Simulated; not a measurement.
The numbers below are computed, except where a source is named.
All-electron atom: La4+ in [Kr] 4d10 5s2 5p4.5 6p0.5 (fractional occupations, a model configuration). Code: a radial shooting solver on a logarithmic mesh with Libxc functionals. Model: Dirac Kohn-Sham, PBE, spin-unpolarised, spherical densities, finite nucleus; open shells fill j = l - 1/2 first; Fermi nuclear charge, rms radius 4.855 fm.

X-ray form factor f0, the Fourier transform of the density (f0(0) = 53):

sin(theta)/lambda (1/angstrom),f0 (electrons)
0.05,52.305
0.1,50.446
0.15,47.892
0.2,45.044
0.25,42.155
0.3,39.383
0.4,34.503
0.5,30.520
0.6,27.196
0.8,22.026
1,18.568
1.25,15.731
1.5,13.476
2,9.548

The run behind this took 0.18 s on one thread (processor not recorded).
